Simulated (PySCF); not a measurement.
Al(F)(Me)2(OH2) (C2H8AlFO), SMILES O.[CH3][Al]([CH3])[F] (of its parts, which are bonded in the computed structure), neutral, multiplicity 1.

The structure is a stationary point at PBE-D3(BJ)/def2-SVP. The structure was generated by enumeration; whether it is a known compound was not checked.

Calculation: PBE-D3(BJ)/def2-SVP in PySCF.

Frequencies are harmonic and unscaled.

Computed harmonic wavenumbers and intensities:
```json
[
 {"mode": "1", "ν (cm⁻¹)": "77", "IR (km/mol)": "0.1", "moving atoms (share of kinetic energy)": "H 98 %"},
 {"mode": "2", "ν (cm⁻¹)": "96", "IR (km/mol)": "0.1", "moving atoms (share of kinetic energy)": "H 95 %"},
 {"mode": "3", "ν (cm⁻¹)": "132", "IR (km/mol)": "3.1", "moving atoms (share of kinetic energy)": "O 35 %, H 27 %, C 24 %, F 11 %"},
 {"mode": "4", "ν (cm⁻¹)": "142", "IR (km/mol)": "1.6", "moving atoms (share of kinetic energy)": "C 31 %, H 29 %, O 24 %, F 12 %"},
 {"mode": "5", "ν (cm⁻¹)": "161", "IR (km/mol)": "8.7", "moving atoms (share of kinetic energy)": "H 34 %, C 27 %, Al 21 %, F 12 %"},
 {"mode": "6", "ν (cm⁻¹)": "202", "IR (km/mol)": "7.4", "moving atoms (share of kinetic energy)": "F 32 %, H 27 %, C 21 %, Al 18 %"},
 {"mode": "7", "ν (cm⁻¹)": "217", "IR (km/mol)": "57.5", "moving atoms (share of kinetic energy)": "F 32 %, H 27 %, O 17 %, Al 16 %"},
 {"mode": "8", "ν (cm⁻¹)": "306", "IR (km/mol)": "75.6", "moving atoms (share of kinetic energy)": "H 90 %"},
 {"mode": "9", "ν (cm⁻¹)": "364", "IR (km/mol)": "19.9", "moving atoms (share of kinetic energy)": "O 54 %, Al 32 %, H 10 %"},
 {"mode": "10", "ν (cm⁻¹)": "506", "IR (km/mol)": "139.8", "moving atoms (share of kinetic energy)": "H 85 %"},
 {"mode": "11", "ν (cm⁻¹)": "532", "IR (km/mol)": "26.2", "moving atoms (share of kinetic energy)": "C 62 %, H 23 %, F 11 %"},
 {"mode": "12", "ν (cm⁻¹)": "592", "IR (km/mol)": "13.5", "moving atoms (share of kinetic energy)": "H 67 %, C 28 %"},
 {"mode": "13", "ν (cm⁻¹)": "598", "IR (km/mol)": "89.6", "moving atoms (share of kinetic energy)": "H 74 %, C 18 %"},
 {"mode": "14", "ν (cm⁻¹)": "643", "IR (km/mol)": "58.0", "moving atoms (share of kinetic energy)": "H 64 %, F 16 %, O 9 %"},
 {"mode": "15", "ν (cm⁻¹)": "661", "IR (km/mol)": "20.7", "moving atoms (share of kinetic energy)": "H 51 %, F 25 %, C 18 %"},
 {"mode": "16", "ν (cm⁻¹)": "683", "IR (km/mol)": "132.2", "moving atoms (share of kinetic energy)": "H 66 %, C 22 %, Al 11 %"},
 {"mode": "17", "ν (cm⁻¹)": "717", "IR (km/mol)": "168.2", "moving atoms (share of kinetic energy)": "Al 42 %, H 33 %, C 22 %"},
 {"mode": "18", "ν (cm⁻¹)": "821", "IR (km/mol)": "149.8", "moving atoms (share of kinetic energy)": "Al 40 %, H 35 %, F 18 %"},
 {"mode": "19", "ν (cm⁻¹)": "1170", "IR (km/mol)": "26.6", "moving atoms (share of kinetic energy)": "H 79 %, C 21 %"},
 {"mode": "20", "ν (cm⁻¹)": "1174", "IR (km/mol)": "33.2", "moving atoms (share of kinetic energy)": "H 79 %, C 21 %"},
 {"mode": "21", "ν (cm⁻¹)": "1376", "IR (km/mol)": "0.6", "moving atoms (share of kinetic energy)": "H 95 %"},
 {"mode": "22", "ν (cm⁻¹)": "1381", "IR (km/mol)": "0.1", "moving atoms (share of kinetic energy)": "H 95 %"},
 {"mode": "23", "ν (cm⁻¹)": "1385", "IR (km/mol)": "1.6", "moving atoms (share of kinetic energy)": "H 96 %"},
 {"mode": "24", "ν (cm⁻¹)": "1390", "IR (km/mol)": "2.2", "moving atoms (share of kinetic energy)": "H 96 %"},
 {"mode": "25", "ν (cm⁻¹)": "1565", "IR (km/mol)": "62.1", "moving atoms (share of kinetic energy)": "H 93 %"},
 {"mode": "26", "ν (cm⁻¹)": "2953", "IR (km/mol)": "7.6", "moving atoms (share of kinetic energy)": "H 97 %"},
 {"mode": "27", "ν (cm⁻¹)": "2961", "IR (km/mol)": "4.2", "moving atoms (share of kinetic energy)": "H 97 %"},
 {"mode": "28", "ν (cm⁻¹)": "3044", "IR (km/mol)": "9.2", "moving atoms (share of kinetic energy)": "H 91 %, C 9 %"},
 {"mode": "29", "ν (cm⁻¹)": "3045", "IR (km/mol)": "15.2", "moving atoms (share of kinetic energy)": "H 91 %, C 9 %"},
 {"mode": "30", "ν (cm⁻¹)": "3052", "IR (km/mol)": "10.8", "moving atoms (share of kinetic energy)": "H 91 %, C 9 %"},
 {"mode": "31", "ν (cm⁻¹)": "3060", "IR (km/mol)": "11.1", "moving atoms (share of kinetic energy)": "H 91 %, C 9 %"},
 {"mode": "32", "ν (cm⁻¹)": "3508", "IR (km/mol)": "115.4", "moving atoms (share of kinetic energy)": "H 95 %"},
 {"mode": "33", "ν (cm⁻¹)": "3718", "IR (km/mol)": "96.0", "moving atoms (share of kinetic energy)": "H 94 %"}
]
```
